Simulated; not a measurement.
Results of a calculation; reference values are marked as such.
All-electron atom: Yb XIV in [Kr] 4d10 4f9 5s2 (not the ground configuration). Code: a radial shooting solver on a logarithmic mesh with Libxc functionals. Model: scalar-relativistic Kohn-Sham, r2SCAN, spin-polarised, spherical densities, finite nucleus; open shells are filled with parallel spins first (spin-orbit coupling, left out, can overturn this in heavy ions); meta-GGA in the generalised Kohn-Sham scheme; Fermi nuclear charge, rms radius 5.3108 fm.

Normalised radial functions P(r) = r R(r), r in bohr:

```
   r/bohr * 4d up, o 5s up, + 4f up (the largest magnitude, 1.46, reaches the edge; | marks zero, & curves that meet)
 0.002081                             & o
 0.002731                             &  o
 0.003556                             &  o
  0.00463                             &  o
 0.006029                             &   o
 0.007914                             &   o
  0.01031                             &   o
  0.01342                             &  o
  0.01761                             +*o
  0.02293                             &*
  0.02986                           o + *
   0.0392                        o    +   *
  0.05104                       o     +     *
  0.06646                        o    |+       *
  0.08654                           o | +          *
   0.1136                             |   &           *
   0.1479                             |      + o     *
   0.1926                             |      o * +
   0.2528                         * o |                +
   0.3292           *      o          |                     +
   0.4286  *              o           |                       +
   0.5626  *                          o                      +
   0.7326          *                  |              o   +
    0.954                    *        |           +         o
    1.242                          *  |     +           o
     1.63                            *| +     o
    2.123                             & o
    2.765                             &
```

4d up: eigenvalue -454.81 eV, 1 radial node at r = 0.236 bohr, <r> = 0.541 bohr, 90 % of the charge inside 0.806 bohr. 5s up: eigenvalue -284.17 eV, 4 radial nodes at r = 0.0236, 0.0938, 0.243, 0.565 bohr, <r> = 1.02 bohr, 90 % of the charge inside 1.43 bohr. 4f up: eigenvalue -269.47 eV, 0 radial nodes, <r> = 0.591 bohr, 90 % of the charge inside 0.937 bohr.

Run time: the calculation behind this took 0.3 s (wall time) on one thread (processor not recorded).
